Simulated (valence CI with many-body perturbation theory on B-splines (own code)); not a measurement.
E1 transitions of Fm92+

Computed by valence CI with perturbative core correlation (CI+MBPT): six valence electrons over a frozen Dirac-Fock core [He], a basis of 9 s, 9 p, 8 d, 6 f, 3 g, 1 h functions for each j, with the one-electron correlation potential Σ1 (screened to all orders), the two-electron term Σ2, the three-electron term Σ3, Breit, model QED; selected single and double excitations, second order for the rest, scaled by the run's own slope (own B-spline code, finite nucleus).

No measured spectrum was set against this ion. As an estimate, large intervals hold to a few tenths of a per cent, small ones and those within an open d or f shell to about a per cent. Among the levels kept, up to 2400 cm⁻¹ of a level comes from second order outside the variational space, and about a tenth of that is noise between levels of different J, which matters for small intervals.

Lines 1 to 50 of 213 in falling wavelength, among levels below 1666.5 Ry, chosen from the strongest by gf and those to the six lowest levels. Wavelengths and rates use the calculated energies. Electric multipoles are in the length gauge with retardation, E1 and E2 with the static RPA response of the core. Weak lines are less certain than strong ones. Lines between different terms over intervals too small for the method are left out, as are lines whose strength nearly cancels. The highest levels of a list are the least certain.

Levels are named by their leading jj configuration (3d3/2^4 stands for four electrons in 3d with j = 3/2), which in mixed levels can hold well under half, so a name can repeat and another be missing. Letters in brackets count levels of one name in rising energy.

| λ vac (Å) | Upper | Lower | A (s⁻¹) | S (a.u.) with core polarisation | S without |
| --- | --- | --- | --- | --- | --- |
| 95.54 | (2s^2 2p1/2^2 2p3/2 3d3/2) J=2 | (2s^2 2p1/2^2 2p3/2 3p3/2) J=2 | 5.31e+08 | 1.14e-03 | 1.14e-03 |
| 89.32 | (2s 2p1/2^2 2p3/2^2 3p1/2) J=1 [a] | (2s 2p1/2^2 2p3/2^2 3s) J=0 | 3.58e+09 | 3.78e-03 | 3.78e-03 |
| 84.24 | (2s^2 2p1/2^2 2p3/2 3d3/2) J=1 | (2s^2 2p1/2^2 2p3/2 3p3/2) J=2 | 1.20e+09 | 1.06e-03 | 1.06e-03 |
| 77.69 | (2s 2p1/2^2 2p3/2^2 3p1/2) J=3 | (2s 2p1/2^2 2p3/2^2 3s) J=2 [a] | 9.21e+09 | 1.49e-02 | 1.49e-02 |
| 76.07 | (2s 2p1/2^2 2p3/2^2 3p1/2) J=2 [a] | (2s 2p1/2^2 2p3/2^2 3s) J=2 [a] | 3.78e+09 | 4.11e-03 | 4.11e-03 |
| 75.51 | (2s^2 2p1/2 2p3/2^2 3p1/2) J=2 [a] | (2s^2 2p1/2 2p3/2^2 3s) J=2 [b] | 5.75e+08 | 6.11e-04 | 6.11e-04 |
| 71.27 | (2s^2 2p1/2^2 2p3/2 3d3/2) J=2 | (2s^2 2p1/2^2 2p3/2 3p3/2) J=1 | 1.37e+09 | 1.23e-03 | 1.23e-03 |
| 70.91 | (2s^2 2p1/2 2p3/2^2 3p1/2) J=1 [a] | (2s^2 2p1/2 2p3/2^2 3s) J=1 [a] | 3.71e+09 | 1.96e-03 | 1.96e-03 |
| 70.73 | (2s^2 2p1/2 2p3/2^2 3p1/2) J=3 | (2s^2 2p1/2 2p3/2^2 3s) J=2 [b] | 1.24e+10 | 1.51e-02 | 1.51e-02 |
| 70.52 | (2s^2 2p1/2^2 2p3/2 3d3/2) J=2 | (2s^2 2p1/2^2 2p3/2 3p3/2) J=3 | 1.08e+09 | 9.37e-04 | 9.37e-04 |
| 69.29 | (2s 2p1/2^2 2p3/2^2 3p1/2) J=1 [b] | (2s 2p1/2^2 2p3/2^2 3s) J=2 [b] | 1.95e+10 | 9.62e-03 | 9.62e-03 |
| 69.04 | (2s 2p1/2^2 2p3/2^2 3p1/2) J=2 [b] | (2s 2p1/2^2 2p3/2^2 3s) J=2 [b] | 1.20e+10 | 9.72e-03 | 9.72e-03 |
| 68.94 | (2s^2 2p1/2 2p3/2^2 3p1/2) J=2 [a] | (2s^2 2p1/2 2p3/2^2 3s) J=3 | 5.71e+09 | 4.62e-03 | 4.62e-03 |
| 68.61 | (2s^2 2p1/2 2p3/2^2 3p1/2) J=2 [a] | (2s^2 2p1/2 2p3/2^2 3s) J=1 [a] | 8.63e+09 | 6.88e-03 | 6.88e-03 |
| 67.26 | (2s^2 2p1/2 2p3/2^2 3p1/2) J=1 [b] | (2s^2 2p1/2 2p3/2^2 3s) J=1 [b] | 1.75e+10 | 7.89e-03 | 7.89e-03 |
| 66.84 | (2s^2 2p1/2^2 2p3/2 3d3/2) J=3 | (2s^2 2p1/2^2 2p3/2 3p3/2) J=3 | 4.02e+09 | 4.15e-03 | 4.15e-03 |
| 66.28 | (2s^2 2p1/2 2p3/2^2 3p1/2) J=1 [b] | (2s^2 2p1/2 2p3/2^2 3s) J=0 | 9.28e+09 | 4.00e-03 | 4.00e-03 |
| 65.98 | (2s^2 2p1/2^2 2p3/2 3p1/2) J=2 | (2s^2 2p1/2^2 2p3/2 3s) J=1 | 1.42e+10 | 1.01e-02 | 1.01e-02 |
| 65.65 | (2s^2 2p1/2^2 2p3/2 3p1/2) J=1 | (2s^2 2p1/2^2 2p3/2 3s) J=1 | 4.97e+09 | 2.08e-03 | 2.08e-03 |
| 64.93 | (2s^2 2p1/2 2p3/2^2 3p1/2) J=3 | (2s^2 2p1/2 2p3/2^2 3s) J=3 | 1.30e+10 | 1.23e-02 | 1.23e-02 |
| 64.22 | (2s 2p1/2^2 2p3/2^2 3p1/2) J=1 [b] | (2s 2p1/2^2 2p3/2^2 3s) J=1 [b] | 5.27e+09 | 2.07e-03 | 2.07e-03 |
| 64.16 | (2s^2 2p1/2 2p3/2^2 3p1/2) J=1 [a] | (2s^2 2p1/2 2p3/2^2 3s) J=2 [a] | 2.49e+10 | 9.73e-03 | 9.73e-03 |
| 64.01 | (2s 2p1/2^2 2p3/2^2 3p1/2) J=2 [b] | (2s 2p1/2^2 2p3/2^2 3s) J=1 [b] | 1.60e+10 | 1.04e-02 | 1.04e-02 |
| 62.28 | (2s^2 2p1/2 2p3/2^2 3p1/2) J=2 [a] | (2s^2 2p1/2 2p3/2^2 3s) J=2 [a] | 1.30e+10 | 7.73e-03 | 7.73e-03 |
| 61.40 | (2s^2 2p1/2^2 2p3/2 3p1/2) J=2 | (2s^2 2p1/2^2 2p3/2 3s) J=2 | 1.81e+10 | 1.03e-02 | 1.03e-02 |
| 61.17 | (2s 2p1/2^2 2p3/2^2 3p1/2) J=1 [a] | (2s 2p1/2^2 2p3/2^2 3s) J=1 [a] | 2.48e+10 | 8.39e-03 | 8.39e-03 |
| 61.11 | (2s^2 2p1/2^2 2p3/2 3p1/2) J=1 | (2s^2 2p1/2^2 2p3/2 3s) J=2 | 3.00e+10 | 1.01e-02 | 1.01e-02 |
| 61.09 | (2s^2 2p1/2^2 2p3/2 3d3/2) J=0 | (2s^2 2p1/2^2 2p3/2 3p3/2) J=1 | 6.11e+09 | 6.87e-04 | 6.87e-04 |
| 59.97 | (2s 2p1/2^2 2p3/2^2 3p1/2) J=0 | (2s 2p1/2^2 2p3/2^2 3s) J=1 [a] | 3.88e+10 | 4.13e-03 | 4.13e-03 |
| 59.19 | (2s 2p1/2^2 2p3/2^2 3p1/2) J=3 | (2s 2p1/2^2 2p3/2^2 3s) J=3 | 1.86e+10 | 1.33e-02 | 1.33e-02 |
| 58.25 | (2s 2p1/2^2 2p3/2^2 3p1/2) J=2 [a] | (2s 2p1/2^2 2p3/2^2 3s) J=3 | 3.33e+10 | 1.62e-02 | 1.62e-02 |
| 48.13 | (2s^2 2p1/2 2p3/2^2 3p1/2) J=2 [b] | (2s^2 2p1/2 2p3/2^2 3s) J=2 [b] | 1.56e+10 | 4.28e-03 | 4.28e-03 |
| 45.50 | (2s^2 2p1/2 2p3/2^2 3p1/2) J=0 | (2s^2 2p1/2 2p3/2^2 3s) J=1 [b] | 9.43e+10 | 4.39e-03 | 4.39e-03 |
| 45.37 | (2s^2 2p1/2 2p3/2^2 3p1/2) J=2 [b] | (2s^2 2p1/2 2p3/2^2 3s) J=3 | 5.09e+10 | 1.17e-02 | 1.17e-02 |
| 45.23 | (2s^2 2p1/2 2p3/2^2 3p1/2) J=2 [b] | (2s^2 2p1/2 2p3/2^2 3s) J=1 [a] | 1.50e+10 | 3.43e-03 | 3.43e-03 |
| 42.39 | (2s^2 2p1/2 2p3/2^2 3p1/2) J=2 [b] | (2s^2 2p1/2 2p3/2^2 3s) J=2 [a] | 1.33e+10 | 2.49e-03 | 2.49e-03 |
| 37.66 | (2s 2p1/2^2 2p3/2^2 3p1/2) J=1 [b] | (2s 2p1/2^2 2p3/2^2 3s) J=2 [a] | 5.84e+09 | 4.61e-04 | 4.61e-04 |
| 37.58 | (2s 2p1/2^2 2p3/2^2 3p1/2) J=2 [b] | (2s 2p1/2^2 2p3/2^2 3s) J=2 [a] | 3.69e+09 | 4.83e-04 | 4.83e-04 |
| 25.04 | (2s 2p1/2^2 2p3/2^2 3p1/2) J=3 | (2s^2 2p1/2 2p3/2^2 3p1/2) J=2 [b] | 2.46e+10 | 1.34e-03 | 1.34e-03 |
| 24.87 | (2s 2p1/2^2 2p3/2^2 3p1/2) J=2 [a] | (2s^2 2p1/2 2p3/2^2 3p1/2) J=2 [b] | 1.55e+10 | 5.87e-04 | 5.87e-04 |
| 23.68 | (2s^2 2p1/2^2 2p3/2 3d5/2) J=2 | (2s^2 2p1/2^2 2p3/2 3p3/2) J=2 | 2.36e+11 | 7.74e-03 | 7.74e-03 |
| 23.67 | (2s^2 2p1/2^2 2p3/2 3d5/2) J=1 | (2s^2 2p1/2^2 2p3/2 3p3/2) J=0 | 3.38e+11 | 6.64e-03 | 6.64e-03 |
| 22.81 | (2s^2 2p1/2^2 2p3/2 3d5/2) J=3 | (2s^2 2p1/2^2 2p3/2 3p3/2) J=2 | 6.07e+11 | 2.49e-02 | 2.49e-02 |
| 22.46 | (2s^2 2p1/2^2 2p3/2 3d5/2) J=4 | (2s^2 2p1/2^2 2p3/2 3p3/2) J=3 | 7.83e+11 | 3.94e-02 | 3.94e-02 |
| 22.18 | (2s 2p1/2^2 2p3/2^2 3s) J=3 | (2s^2 2p1/2 2p3/2^2 3s) J=3 | 3.87e+10 | 1.46e-03 | 1.46e-03 |
| 21.96 | (2s 2p1/2^2 2p3/2^2 3p1/2) J=1 [a] | (2s^2 2p1/2 2p3/2^2 3p1/2) J=0 | 3.91e+10 | 6.13e-04 | 6.13e-04 |
| 21.91 | (2s^2 2p1/2^2 2p3/2 3d5/2) J=1 | (2s^2 2p1/2^2 2p3/2 3p3/2) J=2 | 4.07e+10 | 6.34e-04 | 6.34e-04 |
| 21.83 | (2s^2 2p1/2^2 2p3/2 3d5/2) J=2 | (2s^2 2p1/2^2 2p3/2 3p3/2) J=1 | 5.31e+11 | 1.36e-02 | 1.36e-02 |
| 21.76 | (2s^2 2p1/2^2 2p3/2 3d5/2) J=2 | (2s^2 2p1/2^2 2p3/2 3p3/2) J=3 | 1.99e+10 | 5.07e-04 | 5.07e-04 |
| 21.47 | (2s 2p1/2^2 2p3/2^2 3p1/2) J=3 | (2s^2 2p1/2 2p3/2^2 3p1/2) J=3 | 4.14e+10 | 1.41e-03 | 1.42e-03 |

Time and hardware: the run behind this took 4.7 min of wall time on one thread of Intel Xeon at 2.3 GHz. The host was shared, so the time is rough.
